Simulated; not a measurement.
# Relative stability

Two relaxed structures of C2H5BO, closed shell (PBE0-D4/def2-TZVP; forces vanish, vibrations not checked).

A:

```
9
angstrom
C 1.0247 1.1427 -0.1913
C -0.1218 0.4627 -0.2348
B -0.2235 -0.9692 0.3493
O -1.3652 -1.6995 0.3324
H 1.9125 0.7038 0.2557
H 1.1313 2.1474 -0.5901
H -0.9839 0.9496 -0.6948
H 0.7318 -1.4940 0.8504
H -2.1059 -1.2435 -0.0769
```

B:

```
9
angstrom
C 0.9785 1.1612 -0.1526
C 0.4702 0.5175 -1.1926
B -0.5558 -1.3858 1.3308
O -1.5887 -0.7912 1.4679
H 2.0409 1.3658 -0.0727
H 0.3471 1.5167 0.6547
H -0.5944 0.3244 -1.2713
H 0.4373 -1.9990 1.2245
H 1.0951 0.1678 -2.0076
```

Computed with an electronic-structure code (basis: def2-TZVPP); correlated methods freeze the cores. B3LYP uses VWN-RPA correlation.

Which structure is lower at CCSD(T), and by how much? (An estimate is asked for; the value comes from the calculation.)

Computed: A, by 57.8 kJ/mol (electronic energy, against the other). By their contacts, A is C₂H₅BO ([CH2][CH][BH][OH]) and B is a complex of BHO ([BH][O]) + C₂H₄ (C=C).

All methods give the same order:

```
   method  E(B) − E(A) (kJ/mol)
   PBE-D4                  64.9
r2SCAN-D4                  69.4
  PBE0-D4                  77.8
 B3LYP-D4                  56.7
  wB97M-V                  62.4
       HF                  64.5
      MP2                  54.3
     CCSD                  60.8
  CCSD(T)                  57.8
```

The T1 diagnostic stays at or below 0.016.

Labels in which every atom is bracketed show which atoms are joined, not bond orders.

For scale, one of the runs: CCSD(T)/def2-TZVPP, 194 basis functions, launched by `dft run in.yaml --threads 2 --pin off --events-out ev --progress --plain --max-ram 4352MiB`. The run took 55 s on 2 CPU threads of an Arm Neoverse V1 (shared host), with 2.3 GiB of host memory at its peak.
